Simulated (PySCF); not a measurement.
Isomers of C2H4Si. Gas-phase values, no solvent. Strings in code marks are SMILES.

The dipole moment from two functionals at the same geometries (ωB97X-D3(BJ)/def2-TZVP), both in PySCF: PBE-D3(BJ)/def2-TZVP and ωB97X-D3(BJ)/def2-TZVP. 

```json
[
 {"species": "`C#C[SiH3]`", "PBE-D3(BJ)/def2-TZVP (D)": "0.34", "ωB97X-D3(BJ)/def2-TZVP (D)": "0.39"},
 {"species": "`C1=C[SiH2]1`", "PBE-D3(BJ)/def2-TZVP (D)": "0.55", "ωB97X-D3(BJ)/def2-TZVP (D)": "0.37"},
 {"species": "`C1=[SiH]C1`", "PBE-D3(BJ)/def2-TZVP (D)": "1.08", "ωB97X-D3(BJ)/def2-TZVP (D)": "1.49"},
 {"species": "`C=C=[SiH2]`", "PBE-D3(BJ)/def2-TZVP (D)": "0.00", "ωB97X-D3(BJ)/def2-TZVP (D)": "0.29"}
]
```

Over these rows, drawn at random from the members with no instability flagged (it was tested for open shells, ions and some series alone), PBE minus ωB97X-D3(BJ): mean -0.14 D, from -0.41 D to +0.17 D.
